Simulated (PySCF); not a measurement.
## Electric field gradients and quadrupole coupling constants

Compound: B(NMe3)Cl3, C₃H₉BCl₃N.
Z-matrix (Å and degrees, PBE0-D3(BJ)/def2-SVP geometry), rows numbered from 1:
```
B 
N   1  1.6612
C   2  1.4825  1  110.08
C   2  1.4826  1  110.04  3   119.98
C   2  1.4826  1  110.12  3  -120.04
H   3  1.0992  2  109.23  1  -179.80
H   3  1.0955  2  108.83  1    59.52
H   3  1.0956  2  108.81  1   -59.19
H   4  1.0955  2  108.82  1   -59.54
H   4  1.0955  2  108.80  1    59.18
H   4  1.0991  2  109.20  1   179.83
H   5  1.0956  2  108.81  1   -59.16
H   5  1.0955  2  108.81  1    59.57
H   5  1.0990  2  109.21  1  -179.80
Cl  1  1.8361  2  107.30  3    60.12
Cl  1  1.8372  2  107.25  3   -59.89
Cl  1  1.8369  2  107.32  3  -179.91
```

Field gradients from the PBE0/pcSseg-1 density (PySCF, non-relativistic), principal values in atomic units, ordered |Vxx| ≤ |Vyy| ≤ |Vzz|:

```
atom      Vxx      Vyy      Vzz
  B1  -0.0098  -0.0103   0.0201
  N2   0.1909   0.1913  -0.3822
Cl15  -1.1458  -1.3742   2.5200
Cl16  -1.1474  -1.3745   2.5219
Cl17  -1.1461  -1.3753   2.5214
```

Q: Find the asymmetry η = (Vxx − Vyy)/Vzz and the couplings χ = eQV/h (234.96 MHz × Q in barn × V in au), with Q(11B) = 0.04059 b, Q(14N) = 0.02044 b, Q(35Cl) = −0.0817 b.

A: 
```csv
atom,environment,nucleus,η,χzz (MHz),χxx (MHz),χyy (MHz)
B1,boron bonded to 3 Cl and N,11B,0.02,0.192,-0.094,-0.098
N2,nitrogen bonded to B and 3 C,14N,0.00,-1.835,0.917,0.919
Cl15,chlorine bonded to B,35Cl,0.09,-48.38,21.99,26.38
Cl16,chlorine bonded to B,35Cl,0.09,-48.41,22.03,26.39
Cl17,chlorine bonded to B,35Cl,0.09,-48.40,22.00,26.40
```

The gradient is axial or nearly so (η below 0.05) at B1 and N2. The tensor is traceless: Vxx + Vyy + Vzz = 0.

Q: What is Vzz at B1 in SI units (1 au = 9.71736 × 10²¹ V/m²)?

A: 0.0201 au = 0.195 × 10²¹ V/m².

Geometry: PBE0-D3(BJ)/def2-SVP; no solvent, vibrations or thermal averaging. With so small a basis the couplings can be 20 % off.

These values come from a run that also computed NMR shieldings. The run took 47 s of wall time (with the writing of density and orbital grids) on Arm Neoverse V1, one thread, shared host with 32 logical CPUs at a one-minute load of 27, and the process peaked at 1.1 GiB of memory.
